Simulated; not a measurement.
Someone proposes this structure and relaxes it. Ge2H5O (charge -1), drawn as [OH][GeH2][GeH2-].

```xyz
8

Ge    -0.5656    -0.5855    -0.0861
Ge     1.3979     0.6824     0.4309
O     -1.9046     0.5284    -0.4937
H     -0.2775    -1.5108    -1.2958
H     -0.9629    -1.4459     1.1405
H      2.5597    -0.2847     0.7734
H      1.7888     1.5472    -0.7947
H     -2.0359     1.0689     0.3255
```
Charge -1, spin multiplicity 1.

Level of theory: PBE0/def2-TZVPD, restricted.

After 18 energy evaluations the energy has fallen by 18.3 kcal/mol and the intended bonds are there. The end point (C1): minimum.

Final geometry:
```xyz
8

Ge    -0.4406    -0.5553    -0.1057
Ge     1.3315     1.0656     0.4922
O     -2.0492     0.3430    -0.1359
H     -0.5212    -1.3097    -1.4798
H     -0.7201    -1.7121     0.9226
H      2.2799    -0.0919     1.0568
H      1.9828     1.0436    -0.9677
H     -1.8633     1.2168     0.2175
```

Bonds are judged by distance (1.2 times the sum of covalent radii, 1.32 for bridging hydrogen, 1.5 where pieces are held stiffly; atoms across a flat four-ring of two O, N, S or halogen bridges, and doubly bridged s-block atoms, are not joined).
